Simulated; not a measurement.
Reactions of `[ZnH][O][GeH3]`.

Calculated with an electronic-structure code (gas phase, PBE0-D4/def2-TZVP geometries, no zero-point term in ΔE). CCSD(T)/CBS is the MP2 limit (def2-TZVPP, def2-QZVPP) plus CCSD(T) − MP2 in def2-TZVPP, frozen cores. This one scheme is used for every species, atoms too. Functionals use def2-TZVPP. Open shells (•) are unrestricted, without spin–orbit coupling. Spin–orbit coupling would lower the free atoms: a little for O; clearly for Ge. Bonds to Ge, Zn are less sure, by a few kJ/mol each and by 10 to 20 or more in all where they break to atoms, as the def2 sets lack core-valence functions. Scalar relativity is left out up to krypton. One conformer a species, not always the lowest. Close contacts that the SMILES don't draw, and that count in the energies: Zn···S 2.57 Å in `N[C](=S)[ZnH]`.

```tsv
reaction	CCSD(T)/CBS(def2) (kJ/mol)
`[ZnH][O][GeH3]` + `N=CO` → `O/C=[N]/[ZnH]` + `[OH][GeH3]`	38
`[ZnH][O][GeH3]` + `BO[SiH2]F` → `B[O][GeH3]` + `F[SiH2][O][ZnH]`	-32
`[ZnH][O][GeH3]` + `N=C([SiH3])[SiH3]` → `N=[C]([SiH3])[GeH3]` + `[SiH3][O][ZnH]`	-75
`[ZnH][O][GeH3]` + CH₃SH → `C[S][ZnH]` + `[OH][GeH3]`	-21
`[ZnH][O][GeH3]` → Ge• + 4 H• + O• + Zn (atom)	?
`[ZnH][O][GeH3]` + `[SiH3][SiH2]Cl` → `Cl[SiH2][ZnH]` + `[SiH3][O][GeH3]`	-52
`[ZnH][O][GeH3]` + `O[SiH2]F` → `F[SiH2][O][ZnH]` + `[OH][GeH3]`	?
`[ZnH][O][GeH3]` + CH₃OH → `C[O][ZnH]` + `[OH][GeH3]`	25
`[ZnH][O][GeH3]` + `C[SiH2]O` → `C[SiH2][O][ZnH]` + `[OH][GeH3]`	?
`[ZnH][O][GeH3]` + `CC(N)=S` → `N[C](=S)[ZnH]` + `C[O][GeH3]`	127
```

(1) Fill in the missing values. (Estimate.)

Largest T1 diagnostic: 0.019, for `N[C](=S)[ZnH]`.

Answers

(1) The calculation gave: `[ZnH][O][GeH3]` → Ge• + 4 H• + O• + Zn (atom): +1795.9 kJ/mol; `[ZnH][O][GeH3]` + `O[SiH2]F` → `F[SiH2][O][ZnH]` + `[OH][GeH3]`: -19.0 kJ/mol; `[ZnH][O][GeH3]` + `C[SiH2]O` → `C[SiH2][O][ZnH]` + `[OH][GeH3]`: -12.5 kJ/mol.

Wall times of runs on species here (6 to 11 atoms): PBE0-D4/def2-TZVPP single point (23 runs), 0.35 to 4.6 s each on 2 to 4 threads; PBE0-D4/def2-TZVP vibrational analysis (22 runs), 7.5 s to 3.5 min each on 2 to 4 threads, plus one NVIDIA H100 GPU for one of the runs. They ran on various AMD EPYC, Arm Neoverse and Intel Xeon processors (where recorded). Some hosts and some GPUs were shared with other jobs. The program was a development build.
